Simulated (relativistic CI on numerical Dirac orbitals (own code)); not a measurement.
# What each ingredient does to the levels of No LVIII

Base calculation: Dirac-Coulomb-Breit CI, KLI orbitals optimised for each configuration, model QED (radiative potential, 1s self-energy scaled to tabulated hydrogen-like ionisation energies), unscaled Slater integrals.

CI space (outside the closed core [Ar] 3d10): 4s2 4p6 4d9, 4s2 4p6 4d8 4f, 4s2 4p5 4d10, 4s2 4p5 4d9 4f, 4s 4p6 4d10, 4s 4p6 4d9 4f, 4s2 4p6 4d8 5s, 4s2 4p6 4d7 4f 5s, 4s2 4p6 4d8 5p, 4s2 4p5 4d9 5s, 4s2 4p6 4d8 5f, 4s2 4p6 4d7 5s 5p, 4p6 4d10 4f, 4s2 4p5 4d9 5d, 4s 4p6 4d9 5s, 4s2 4p6 4d8 6p, 4p6 4d10 5p, 4p6 4d9 4f2, 4p6 4d8 4f3, 4p5 4d10 4f2, 4p5 4d9 4f3, 4p6 4d8 4f2 5s, 4p6 4d10 5s, 4p5 4d10 4f 5s, 4p6 4d9 5s2, 4p6 4d8 4f 5s2, 4p5 4d10 5s2, 4p5 4d9 4f 5s2. Double excitations out of closed p, d and f shells are left out; levels of such configurations are missing from the list, as are those of other unlisted configurations, and high levels can miss mixing partners. These lack a partner that the ground configuration has and come out too high: 4s2 4p6 4d8 5p, 4s2 4p5 4d9 5s, 4s2 4p6 4d8 5f, 4s2 4p5 4d9 5d, 4s2 4p6 4d8 6p.

Variants: (1) valence Slater integrals scaled by 0.9; (2) only the first 3 configurations; (3) one mean potential for all configurations. Shifts of the energy above 4s2 4p6 4d9 2D_5/2, in eV, for the lowest level and the first level of each name with at least 55 % of one term (blank where a level changes its place among those of its configuration and J or its character, or is not in the variant):

| Level | Base | Δ(1) | Δ(2) | Δ(3) |
| --- | --- | --- | --- | --- |
| 4s2 4p6 4d9 2D_5/2 | 0.000 | 0.000 | 0.000 | 0.000 |
| 4s2 4p6 4d9 2D_3/2 | 94.019 | -0.079 | -0.339 | +0.005 |
| 4s2 4p6 4d8 4f 4I°_15/2 | 358.351 | +0.821 | -2.015 | -0.261 |
| 4s2 4p6 4d8 4f 4H°_13/2 | 362.052 | +0.505 | -1.951 | -0.261 |
| 4s2 4p6 4d8 4f 4F°_3/2 | 417.581 | +1.522 | -1.979 | -0.265 |
| 4s2 4p6 4d8 4f 4I°_11/2 | 425.093 | +0.674 | -2.008 | -0.265 |
| 4s2 4p6 4d8 4f 2K°_13/2 | 428.751 | +0.286 | -2.015 | -0.264 |
| 4s2 4p6 4d8 4f 2I°_11/2 | 442.437 | -1.050 | -1.999 | -0.262 |
| 4s2 4p6 4d8 4f 4I°_13/2 | 452.395 | +0.741 | -2.001 | -0.271 |
| 4s2 4p6 4d8 4f 2K°_15/2 | 456.449 | +0.295 | -2.017 | -0.270 |

At this charge energies of transitions that change n are usually good to better than 1 %, and those within a shell (Δn = 0) to a few per cent.

Ionisation energy from the two ground configurations alone: base 3705.66 eV. The NIST ASD value (theoretical) is 3705 eV.

LS names give the leading component of a level, which can be under half, so a name can repeat, a term be missing and a line seem to break the LS rules.

Timing: 4 timed runs behind this took 0.17 to 9.5 s of wall time each, on one thread of Intel Xeon Platinum 8488C (Sapphire Rapids). The hosts were shared, so the times are rough.
